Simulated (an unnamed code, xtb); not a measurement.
# Two isomers of C4H7BN2

Structure I: `Bc1[nH]ccc1N`, a singlet. Structure II: `Bn1ccc(N)c1`, a singlet. Both are isolated molecules in the gas phase, relaxed with r2SCAN-D4/def2-SVP; the shapes shown needn't be the lowest conformers.

I (Å):

```yaml
atoms:
  - { symbol: C, position_ang: [-0.0156, 0.6621, -0.2803] }
  - { symbol: C, position_ang: [0.2599, -1.5208, -0.8437] }
  - { symbol: C, position_ang: [-0.7938, -1.4873, 0.0696] }
  - { symbol: C, position_ang: [-0.9781, -0.1278, 0.4239] }
  - { symbol: B, position_ang: [0.2548, 2.1282, -0.2476] }
  - { symbol: N, position_ang: [0.7071, -0.2682, -1.0489] }
  - { symbol: N, position_ang: [-1.9446, 0.3697, 1.2544] }
  - { symbol: H, position_ang: [1.1372, 2.6110, -0.9251] }
  - { symbol: H, position_ang: [-0.4028, 2.8566, 0.4660] }
  - { symbol: H, position_ang: [1.4685, -0.0049, -1.6611] }
  - { symbol: H, position_ang: [0.7046, -2.3765, -1.3520] }
  - { symbol: H, position_ang: [-1.3636, -2.3454, 0.4230] }
  - { symbol: H, position_ang: [-2.3284, -0.2583, 1.9489] }
  - { symbol: H, position_ang: [-1.8162, 1.3247, 1.5686] }
```

II (Å):

```xyz
14

C     0.9695   -0.2802   -0.1480
C     0.0520   -1.2661    0.0838
C    -1.2507   -0.6390    0.1527
C    -1.0590    0.7111   -0.0421
B     0.9406    2.1967   -0.4716
N     0.3121    0.9482   -0.2350
N    -2.4440   -1.3273    0.3092
H     2.1381    2.2120   -0.6075
H     0.2550    3.1864   -0.5255
H     2.0506   -0.3255   -0.2642
H     0.2580   -2.3313    0.1889
H    -3.2276   -0.7548    0.6047
H    -2.3718   -2.1677    0.8733
H    -1.7675    1.5358   -0.0745
```

Estimate which is lower in electronic energy at CCSD(T)/def2-SVP + ΔMP2/def2-TZVPP, and by roughly how much.

The CCSD(T)/def2-SVP + ΔMP2/def2-TZVPP calculation puts structure II lower, by 47.9 kJ/mol.

Level by level:

```tsv
level	geometry	E(II) − E(I) (kJ/mol)	departure from the last row (kJ/mol)	job, with rough time for the two
GFN2-xTB	GFN2-xTB	−69.2	−21.3	optimisation
HF/STO-3G	GFN2-xTB	−84.6	−36.7	single point, 0.51 s
r2SCAN-D4/def2-SVP//GFN2-xTB	GFN2-xTB	−26.6	+21.3	single point, 6.9 s
r2SCAN-D4/def2-SVP	r2SCAN-D4/def2-SVP	−27.2	+20.7	optimisation, 58 s
HF/def2-SVP	r2SCAN-D4/def2-SVP	−50.4	−2.6	part of the CCSD(T) run
MP2/def2-SVP	r2SCAN-D4/def2-SVP	−43.1	+4.8	part of the CCSD(T) run
CCSD(T)/def2-SVP	r2SCAN-D4/def2-SVP	−47.5	+0.4	single point
CCSD(T)/def2-SVP + ΔMP2/def2-TZVPP	r2SCAN-D4/def2-SVP	−47.9		single point, 2 min
```

As drawn, II has 1 B–N, 1 C–H in place of 1 C–B, 1 N–H.

The levels shown agree on the order. The largest departure from CCSD(T)/def2-SVP + ΔMP2/def2-TZVPP is that of HF/STO-3G, 36.7 kJ/mol. The last row adds to CCSD(T) the change of the MP2 difference between the two basis sets, here −0.4 kJ/mol.

With thermal terms from frequencies at re-optimised GFN2-xTB minima (ideal gas, soft modes damped towards free rotors, one conformer each, 298.15 K, 1 atm): the zero-point term adds +1.1 kJ/mol; ΔH is −47.2 and ΔG −46.6 kJ/mol.

The correlated steps freeze 7 core orbitals. Programs: unnamed code, xtb 6.7.1; the last row on 2 threads of Arm Neoverse V2 on a shared host.
